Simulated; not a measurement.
Trial structure: Al2H4O3 (intended: SMILES [OH][Al]([OH])[O][AlH2]), all coordinates scaled by 0.85.

```xyz
9

O     -1.3485     1.4212     0.4583
Al    -0.7999     0.0991    -0.1779
O     -1.3881    -1.2985     0.1707
O      0.5352     0.1105    -1.0003
Al     1.7577    -0.2154    -0.0752
H     -1.8183     1.7775    -0.1539
H     -1.8850    -1.2029     0.8322
H      2.2802    -1.4677    -0.2243
H      2.6667     0.7761     0.1705
```
Charge 0, spin multiplicity 1.

The numbers are results of B3LYP (VWN5)/def2-TZVP, restricted, not measurements.

After 33 energy evaluations the energy has fallen by 111.6 kcal/mol and the intended bonds are there. Against the start: No longer counted as bonds: Al2–Al5 (2.58 → 3.35 Å). The end point (Cs): minimum.

Final geometry:
Distances (Å): O1–Al2 1.697, O1–H6 0.958, Al2–O3 1.695, Al2–O4 1.679, O3–H7 0.959, O4–Al5 1.686, Al5–H8 1.577, Al5–H9 1.577; angles (°): Al2–O1–H6 123.8, O1–Al2–O3 118.2, O1–Al2–O4 123.1, O3–Al2–O4 118.6, Al2–O3–H7 121.9, Al2–O4–Al5 171.1, O4–Al5–H8 118.5, O4–Al5–H9 118.5, H8–Al5–H9 123.0.

Bonds are judged by distance (1.2 times the sum of covalent radii, 1.32 for bridging hydrogen, 1.5 where pieces are held stiffly; atoms across a flat four-ring of two O, N, S or halogen bridges, and doubly bridged s-block atoms, are not joined).
